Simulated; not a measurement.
`[AlH2][NH][SiH2][SiH3]` + `C=[C]([AlH2])S` → `C=C(S)[SiH2][SiH3]` + `[AlH2][NH][AlH2]`  (redistribution)

Calculated with an electronic-structure code (gas phase, PBE0-D4/def2-TZVP geometries, no zero-point term in ΔE). CCSD(T)/CBS adds triple-zeta CCSD(T) − MP2 to the extrapolated MP2 energy (def2 sets, frozen cores). Functionals use def2-TZVPP. B3LYP here is the variant with VWN-RPA as its local correlation; programs differ in this. Each species was taken in one conformer, which may not be the lowest.

Task: Is it downhill or uphill in electronic energy at CCSD(T)/CBS, and by how much? (Best estimate.)

Result: Computed: Downhill: ΔE = -8.8 kcal/mol.

Task: What do these levels give: r2SCAN-D4, PBE0-D4, B3LYP, MP2/def2-TZVPP, SCS-MP2/def2-TZVPP, HF/CBS(def2)? (Estimate.)

Result: Computed: r2SCAN-D4 -9.0, PBE0-D4 -8.5, B3LYP -7.9, MP2/def2-TZVPP -9.7, SCS-MP2/def2-TZVPP -9.2, HF/CBS(def2) -6.4 kcal/mol.

Largest T1 diagnostic among the species: 0.013.

The D4 term adds −0.8 kcal/mol with B3LYP and −0.5 kcal/mol with PBE0; it sums over pairs of atoms, weighted by their polarisabilities, and B3LYP, whose exchange is more repulsive, gets the larger term. In def2-TZVPP, CCSD(T) changes the Hartree–Fock value by −2.5 kcal/mol (the triples alone add −0.4 kcal/mol) and MP2 changes it by −3.2 kcal/mol.

Wall times of runs on species here (8 to 13 atoms): PBE0-D4/def2-TZVPP single point (4 runs), 2.2 to 5.5 s each on 2 to 4 threads; PBE0-D4/def2-TZVP vibrational analysis (2 runs), 60 s to 2 min each on 2 threads. They ran on various Arm Neoverse and Intel Xeon processors. The hosts were shared, and the program was a development build.
